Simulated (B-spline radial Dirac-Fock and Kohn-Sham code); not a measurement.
# Radiative decay of the M3 hole in Ra

System: atomic radium in the configuration [Rn] 7s2.

Model: a relativistic independent-particle model: LDA orbitals of the hole state, radiative multipoles to third order, Auger rates from the Coulomb interaction with a continuum orbital, Dirac-Fock energies. Program: an atomic code on a B-spline grid.

```
      line  multipole  energy (eV)  rate (s⁻¹)  share (%)
     M3-M4         E1        541.3    2.24e+11      0.140
     M3-M5         E1        683.9    4.31e+12       2.69
     M3-N1         E1       2576.3    2.42e+13       15.1
     M3-N2         E2       2727.4    7.68e+10     0.0480
     M3-N3         E2       2906.7    6.45e+10     0.0403
     M3-N4         E1       3150.3    1.19e+13       7.44
Mγ (M3-N5)         E1       3183.6    9.05e+13       56.6
     M3-N6         E2       3504.6    1.94e+11      0.121
     M3-N7         E2       3512.6    1.15e+12      0.719
     M3-O1         E1       3534.3    5.87e+12       3.67
     M3-O4         E1       3719.2    2.31e+12       1.44
     M3-O5         E1       3724.8    1.78e+13       11.1
     M3-P1         E1       3757.2    1.14e+12      0.715
     M3-Q1         E1       3795.1    1.69e+11      0.106
```

The listed lines hold 100.0 % of the radiative rate. The radiative width is 0.105 eV in the length form and 0.105 eV in the velocity form; the two differ because the transition energies are not eigenvalue differences of the potential that gave the orbitals.

Values without a named source are computed, but for edge energies of neutral atoms, which are taken from tables.
